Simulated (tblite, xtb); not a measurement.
C₆H₄Cl, charge +1, singlet, at a GFN2-xTB geometry (a state made from the parent by changing its charge). Base run: GFN1-xTB (xtb).

Geometry (Å):
```xyz
11

Cl    -1.2217     1.7722     0.1083
C     -0.2518     0.3652     0.0223
C     -0.8584    -0.8905    -0.0305
C     -0.0876    -2.0702    -0.1019
C      1.1868    -1.7216    -0.1052
C      1.9670    -0.6562    -0.0647
C      1.1386     0.4839     0.0056
H     -1.9342    -1.0030    -0.0186
H     -0.5349    -3.0493    -0.1435
H      3.0419    -0.5876    -0.0788
H      1.6274     1.4481     0.0458
```
Charge +1, spin multiplicity 1.
All else is at xtb's defaults.
Base energy -18.49395 Eh.

Programs used: tblite, xtb; a row that names a program was run with it.

Variants of this job, named by their change:

| change | ΔE vs base (kcal/mol) | HOMO-LUMO gap (eV) | G_solv (kcal/mol) | SCF cycles |
|---|---|---|---|---|
| base | 0.000 | 0.89 | - | 12 |
| alpb = acetonitrile | -48.98 | 1.14 | -49.35 | 11 |
| alpb = dmso | -50.52 | 1.16 | -51.03 | 11 |
| etemp = 1000 | -0.046 | 0.91 | - | 12 |
| program = tblite; method = gfn1; option = (--efield, 0,0,0.1) | 0.091 | - | - | - |
| etemp = 5000 | -9.88 | 1.64 | - | 14 |
| acc = 30 | 0.000 | 0.89 | - | 8 |
| etemp = 3000 | -3.00 | 1.31 | - | 14 |
| program = tblite; method = gfn1; option = (--alpb, water) | -48.66 | - | - | - |
| alpb = benzene | -42.26 | 1.03 | -42.39 | 11 |
| program = tblite; method = gfn1; option = (--etemp, 2000) | -0.94 | - | - | - |

ALPB and GBSA are two models with their own fitted parameters for each solvent, which aren't always the measured dielectric constant.
